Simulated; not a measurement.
Reactions of CCl₂FNOSi, SMILES `O=C=N[Si](F)(Cl)Cl`.

Computed with an electronic-structure code on PBE0-D4/def2-TZVP structures; ΔE is electronic, products minus reactants. CCSD(T)/CBS adds triple-zeta CCSD(T) − MP2 to the extrapolated MP2 energy (def2 sets, frozen cores). This one scheme is used for every species, atoms too. Functionals use def2-TZVPP. No spin–orbit coupling; open shells (•) take unrestricted orbitals. Spin–orbit coupling would lower the free atoms: a little for C, Cl, F, O, Si. Each species was taken in one conformer, which may not be the lowest. Close contacts that the SMILES don't draw, and that count in the energies: Cl···B 2.13 Å in `BC(C)Cl`.

```tsv
reaction	MP2/CBS(def2) (eV)	B2PLYP (eV)	ωB97M-V (eV)	HF/CBS(def2) (eV)
`O=C=N[Si](F)(Cl)Cl` + H₂O → `O[Si](F)(Cl)Cl` + `N=C=O`	-0.08	-0.17	-0.17	-0.15
`O=C=N[Si](F)(Cl)Cl` + H₂S → `F[Si](S)(Cl)Cl` + `N=C=O`	0.39	0.43	0.39	0.64
`O=C=N[Si](F)(Cl)Cl` + CH₃OH → `CO[Si](F)(Cl)Cl` + `N=C=O`	-0.17	-0.20	-0.21	-0.16
`O=C=N[Si](F)(Cl)Cl` + `O[SiH2]O` → `O[SiH2]O[Si](F)(Cl)Cl` + `N=C=O`	-0.31	-0.33	-0.35	-0.38
`O=C=N[Si](F)(Cl)Cl` + `BC(C)C` → `C[Si](F)(Cl)N=C=O` + `BC(C)Cl`	0.75	0.72	0.71	0.98
`O=C=N[Si](F)(Cl)Cl` → C• + 2 Cl• + F• + N• + O• + Si•	34.92	32.63	33.22	22.44
`O=C=N[Si](F)(Cl)Cl` + `O[SiH](O)[SiH3]` → `O[SiH](O)[Si](F)(Cl)Cl` + `O=C=N[SiH3]`	0.16	0.16	0.18	0.12
```

**Question.** Give the CCSD(T)/CBS values in the same order. (Best estimate.)

**Answer.** The program gave: -0.12, 0.41, -0.20, -0.35, 0.74, 32.92, 0.18 eV.

Largest T1 diagnostic: 0.018, for `N=C=O`.

Wall-clock times of runs on species here (3 to 13 atoms): PBE0-D4/def2-TZVPP single point (16 runs), 0.2 to 7.5 s each on 2 to 4 threads, plus one NVIDIA H100 GPU for 3 of the runs; PBE0-D4/def2-TZVP vibrational analysis (13 runs), 0.8 s to 5.3 min each on 2 to 4 threads, plus one NVIDIA H100 GPU for 2 of the runs. They ran on various AMD EPYC and Arm Neoverse processors (where recorded). Some hosts and some GPUs were shared, so the times are rough. The program was a development build.
